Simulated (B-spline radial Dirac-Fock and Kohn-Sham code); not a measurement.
Relativistic shifts of the levels of Ds³⁹⁺

System: darmstadtium as Ds³⁹⁺, 1s2 2s2 2p6 3s2 3p6 3d10 4s2 4p6 4d10 4f14 5s2 5p6 5d3 (predicted ground configuration).

Both columns are ΔSCF binding energies of the configuration average from a radial B-spline solver: non-relativistic Hartree-Fock with a point nucleus, and Dirac-Fock with a finite nucleus and the Coulomb interaction alone, averaged over the two j levels with weights 2j+1.

| shell | Hartree-Fock (eV) | Dirac-Fock (eV) | shift (eV) | shift (%) |
| --- | --- | --- | --- | --- |
| 1s | 147668.3 | 184466.2 | +36797.83 | +24.92 |
| 2s | 27833.1 | 38405.5 | +10572.39 | +37.99 |
| 2p | 27094.0 | 30821.3 | +3727.28 | +13.76 |
| 3s | 8478.6 | 11291.7 | +2813.08 | +33.18 |
| 3p | 8106.2 | 9207.0 | +1100.77 | +13.58 |
| 3d | 7418.3 | 7399.0 | -19.27 | -0.26 |
| 4s | 3296.2 | 4143.3 | +847.07 | +25.70 |
| 4p | 3111.8 | 3442.1 | +330.30 | +10.61 |
| 4d | 2768.2 | 2768.2 | 0.00 | 0.00 |
| 4f | 2290.7 | 2216.2 | -74.49 | -3.25 |
| 5s | 1634.9 | 1923.7 | +288.77 | +17.66 |
| 5p | 1542.5 | 1655.4 | +112.94 | +7.32 |
| 5d | 1388.7 | 1391.7 | +2.95 | +0.21 |

Relativity binds 1s, 2s, 2p, 3s, 3p, 4s, 4p, 5s, 5p, 5d more strongly, among those listed most of all 2s in relative terms, and 3d, 4f more weakly, because the contracted s and p shells screen the nucleus better.

Values without a named source are computed, but for edge energies of neutral atoms, which are taken from tables.
